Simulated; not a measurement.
Harmonic frequencies (cm⁻¹) at PBE0-D4/def2-TZVP from the program: 30, 105, 118, 150, 183, 215, 386, 538, 544, 626, 631, 711, 978, 988, 1352, 1466, 1478, 1997, 3075, 3169, 3178.

Each molecule was computed in one conformer, which needn't be the lowest.

Problem. Which molecule is it?
A. `[CH3][Sn]([F])([F])[SH]`
B. `[CH3][Sn]([OH])([F])[Cl]`
C. `[NH2][SnH2][NH2]`
D. `C[S][SnH]([F])[F]`

Solution. D.

Wall times of runs on species here: PBE0-D4/def2-TZVP vibrational analysis (4 runs), 24 s to 2.4 min each. They ran on 2 to 4 threads of various AMD EPYC and Arm Neoverse processors (where recorded), plus one NVIDIA H100 GPU for one of the runs. Some shared hosts and GPUs; development build.
